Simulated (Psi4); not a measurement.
H4F2Ga2, singlet (typed; the unrestricted solution is spin-contaminated), at a GFN2-xTB geometry (such geometries of metal compounds can be far from the true shape), with bond 8-2 at 2.2 times its length.

Input for Psi4:
```
memory 2 GB

molecule {
0 1
  Ga    1.56446201    0.01320108    0.00068489
  Ga   -1.56446201   -0.01320108   -0.00068489
  F    -0.01047728    1.24119614    0.00902794
  H     2.15845771    0.00795785    1.41089961
  H     2.15951905    0.02847765   -1.40900930
  F     0.01047728   -1.24119614   -0.00902794
  H    -2.15951905   -0.02847765    1.40900930
  H    -2.87125255   -0.00166597   -3.10315727
}

set basis sto-3g
set reference uhf
set stability_analysis follow
set scf_type pk

energy('scf')
print_variables()
```

What does this run give for the dipole moment, total energy?


```json
{
  "dipole_moment": "2.48 D",
  "total_energy": "-4000.216034 Ha"
}
```
